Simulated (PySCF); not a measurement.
Work out the structure from these simulated measurements.

Formula: C6H12O.

| Item | Value |
| --- | --- |
| NMR, other nuclei | isotropic shieldings of nuclei other than C and H, by class: 242 (1 O) ppm [GIAO PBE0/pcSseg-1] |
| Dipole | 1.44 D [PBE0/pcSseg-1] |
| 13C NMR | chemical shifts (computed TMS as zero) by class: 154.3 (1 C), 120.3 (1 C), 57.6 (1 C), 20.3 (1 C), 20.2 (1 C), 15.9 (1 C) ppm [GIAO PBE0/pcSseg-1] |
| 1H NMR | chemical shifts (computed TMS as zero) by class: 3.59 (3 H), 1.86 (3 H), 1.84 (3 H), 1.68 (3 H) ppm [GIAO PBE0/pcSseg-1] |
| Rotational structure | rotational constants A, B, C: 3.843, 1.989, 1.410 GHz [GFN2-xTB] |

Gas-phase values; electronic properties from PySCF, density fitting. Levels stand in brackets. One conformer (not necessarily the lowest) at the GFN2-xTB geometry, without solvent, vibrations or thermal averaging. NMR classes are plain means over equivalent atoms (diastereotopic ones count apart unless rotation or inversion swaps them), as if these changed places fast.

Task: Give a SMILES that accounts for the data.

Result: Numbering: `[CH3:1][O:2][C:3]([CH3:4])=[C:5]([CH3:6])[CH3:7]`. Its formula, C6H12O, gives 1 degree of unsaturation: 0 rings and 1 π bond in the structure found. 6 carbons fall into 6 classes; from least to most shielded: vinylic carbon bearing oxygen [C3] (154.3 ppm), fully substituted alkene carbon [C5] (120.3 ppm), methoxy carbon [C1] (57.6 ppm), allylic carbon [C7] (20.3 ppm), allylic carbon [C6] (20.2 ppm), allylic carbon [C4] (15.9 ppm). Hydrogen classes from least to most shielded: 3 H on a methoxy carbon, C1 (3.59 ppm, a mean of values up to 0.8 ppm apart in this geometry), 3 H on an allylic carbon, C7 (1.86 ppm, a mean of values up to 1.5 ppm apart in this geometry), 3 H on an allylic carbon, C4 (1.84 ppm), 3 H on an allylic carbon, C6 (1.68 ppm, a mean of values up to 0.5 ppm apart in this geometry). The other shieldings belong to: 242 ppm, ether oxygen [O2]. The optimised geometry has point group C1 and is an asymmetric top. Structure: `COC(C)=C(C)C`. Computed isomers that give other values at the same levels: `CC(C)[C@@H](C)C=O` (rotational constant A: 2.746 GHz; this holds for the one conformer computed); `C=COCCCC` (rotational constant A: 10.715 GHz; this holds for the one conformer computed); `C=C(OC)C(C)C` (13C chemical shifts (computed TMS as zero) by class: 177.7 (1 C), 81.3 (1 C), 55.9 (1 C), 41.4 (1 C), 23.1 (2 C) ppm). The assignments are read from this structure; whether some other isomer fits the data as well wasn't checked.

The values belong to the conformer `[CH3:1][O:2][C:3]([CH3:4])=[C:5]([CH3:6])[CH3:7]`: C1–O2–C3–C4 56°.

Timing: 4 timed runs behind this (inputs of 19 atoms) took 19 to 50 s of wall time each, on one thread of Arm Neoverse V2 (where recorded). Some hosts were shared, so the times are rough.
